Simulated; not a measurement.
`[CH3][GeH3]` + `OC(F)(F)F` → `FC(F)(F)[O][GeH3]` + CH₄  (ligand exchange at a Ge–C bond)

Program: an electronic-structure code. Geometries: PBE0-D4/def2-TZVP. ΔE: electronic, gas phase. CCSD(T)/CBS is the MP2 limit (def2-TZVPP, def2-QZVPP) plus CCSD(T) − MP2 in def2-TZVPP, frozen cores. This one scheme is used for every species. DFT in def2-TZVPP. HSE06 is defined as in plane-wave codes. For Ge outer-core shells are correlated without core-valence functions, which leaves a few kJ/mol of doubt a bond. Scalar relativity is left out up to krypton. Each species was taken in one conformer, which may not be the lowest.

| level | ΔE (kJ/mol) |
| --- | --- |
| BHLYP-D4 | -60.3 |
| HSE06 | -44.5 |
| CCSD(T)/def2-TZVPP | -51.8 |
| MP2/def2-QZVPP | -52.3 |

**Question.** What does CCSD(T)/CBS give? (Estimate.)

**Answer.** Computed: -50.7 kJ/mol. The listed levels differ from it by -9.6, 6.2, -1.1, -1.6 kJ/mol.

Largest T1 diagnostic among the species: 0.012.

The D4 term adds −3.0 kJ/mol with B3LYP and −1.8 kJ/mol with PBE0; it sums over pairs of atoms, weighted by their polarisabilities, and B3LYP, whose exchange is more repulsive, gets the larger term. Leaving LDA and LC-ωPBE aside and taking each functional with its dispersion term where it has one, the values, not all of them listed here, spread over 14.1 kJ/mol, from BHLYP-D4 to HSE06-D4. LDA lies +3.6 kJ/mol from PBE without D4.

B3LYP here is the variant with VWN-RPA as its local correlation; programs differ in this.

CCSD(T)/CBS has its own doubt, a few kJ/mol and more with outer-core shells, so smaller differences from it don't rank the levels.

Wall-clock times of runs on species here (5 to 9 atoms): BHLYP-D4/def2-TZVPP single point (4 runs), 0.25 to 4 s each on 2 to 4 threads; HSE06-D4/def2-TZVPP single point, 3.2 s on 2 threads; PBE0-D4/def2-TZVP relaxation (4 runs), 0.85 to 54 s each on 2 to 4 threads; PBE0-D4/def2-TZVP vibrational analysis (4 runs), 1.7 s to 3.1 min each on 2 to 4 threads. The processor was Arm Neoverse V1 (where recorded). Some hosts were shared, so the times are rough. The program was a development build.
